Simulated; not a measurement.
fac-MnBr3(py)3 (C15H15Br3MnN3). Total charge 0; quintet. Geometry r2SCAN-D4/def2-SVP, basis def2-TZVP.

```csv
run,HOMO (eV),LUMO (eV)
A,-4.83,-4.19
B,-5.43,-4.06
C,-4.33,-3.86
D,-5.96,-3.64
```

Single mean-field runs in def2-TZVP are fitted with def2-universal-jkfit. No other spin state of charge 0 was run. Another isomer (quintet) lies 0.56 eV lower at PBE0-D4/def2-TZVP; other spin states weren't run for this one.

HOMO and LUMO are taken over both spins.

Q: The runs used PBE, PBE0, r2SCAN, r2SCANh. Estimate which is which.

A: A r2SCAN (0 % exact exchange); B r2SCANh (10 % exact exchange); C PBE (0 % exact exchange); D PBE0 (25 % exact exchange). Exact exchange lowers occupied and raises empty levels; among semilocal functionals meta-GGAs tend to open the gap a little, and such runs are hard to tell apart. The gap grows from 0.47 eV (PBE) to 2.32 eV (PBE0). At r2SCAN-D4/def2-TZVP, r2SCANh-D4/def2-TZVP, PBE0-D4/def2-TZVP the charge 0 quintet is spin-contaminated (final ⟨S²⟩ up to 6.19, 6.00 for a pure state).

Time and hardware: 4 timed runs behind this (inputs of 37 atoms) needed 9.1 to 14 s of wall time each, on one NVIDIA H100 GPU, with 2 threads of AMD EPYC 7R13. The hosts and some GPUs were shared with other jobs. The program was a development build.
